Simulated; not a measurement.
The radium ion Ra2+, 86 electrons, occupied as [Hg] 6p5 7s1 (not the ground configuration). Calculated with a radial shooting solver on a logarithmic mesh with Libxc functionals: scalar-relativistic Kohn-Sham, B86b exchange with PBE correlation, spin-polarised, spherical densities, finite nucleus; open shells are filled with parallel spins first (spin-orbit coupling, left out, can overturn this in heavy ions); Fermi nuclear charge, rms radius 5.7211 fm.

Normalised radial functions P(r) = r R(r), r in bohr:

r	6d up	7s down
0.001259	0.0000	0.0272
0.001465	0.0000	0.0298
0.001719	0.0000	0.0328
0.002018	0.0000	0.0358
0.002349	0.0001	0.0388
0.002757	0.0001	0.0418
0.003235	0.0001	0.0446
0.003796	0.0002	0.0471
0.004419	0.0003	0.0489
0.005186	0.0005	0.0500
0.006086	0.0007	0.0500
0.007085	0.0010	0.0485
0.008314	0.0016	0.0451
0.009757	0.0024	0.0394
0.01145	0.0035	0.0309
0.01333	0.0052	0.0202
0.01564	0.0076	0.0061
0.01836	0.0112	-0.0105
0.02137	0.0158	-0.0278
0.02508	0.0226	-0.0461
0.02943	0.0316	-0.0623
0.03454	0.0433	-0.0732
0.0402	0.0571	-0.0757
0.04718	0.0741	-0.0671
0.05537	0.0929	-0.0452
0.06446	0.1104	-0.0127
0.07564	0.1253	0.0296
0.08876	0.1321	0.0716
0.1042	0.1255	0.1010
0.1213	0.1023	0.1057
0.1423	0.0576	0.0782
0.167	-0.0055	0.0188
0.1944	-0.0742	-0.0537
0.2281	-0.1410	-0.1213
0.2677	-0.1826	-0.1499
0.3142	-0.1811	-0.1185
0.3658	-0.1314	-0.0347
0.4292	-0.0330	0.0827
0.5037	0.0922	0.1830
0.5864	0.2065	0.2181
0.6881	0.2880	0.1657
0.8075	0.3012	0.0307
0.9476	0.2339	-0.1415
1.103	0.1027	-0.2795
1.295	-0.0825	-0.3407
1.519	-0.2827	-0.2843
1.769	-0.4542	-0.1269
2.076	-0.5858	0.1080
2.436	-0.6479	0.3507
2.858	-0.6370	0.5368
3.327	-0.5685	0.6211
3.905	-0.4544	0.5995
4.582	-0.3224	0.4857
5.335	-0.2063	0.3400
6.26	-0.1119	0.1980
7.346	-0.0510	0.0964
8.621	-0.0190	0.0384
10.04	-0.0059	0.0130
11.78	-0.0013	0.0032

6d up (empty): eigenvalue -14.236 eV, 3 radial nodes at r = 0.165, 0.449, 1.21 bohr, <r> = 3.01 bohr, 90 % of the charge inside 4.44 bohr. 7s down (empty): eigenvalue -13.538 eV, 6 radial nodes at r = 0.0166, 0.0678, 0.174, 0.384, 0.832, 1.93 bohr, <r> = 3.76 bohr, 90 % of the charge inside 5.30 bohr.

Run time: the run behind this took 0.31 s of wall time on one thread (processor not recorded).
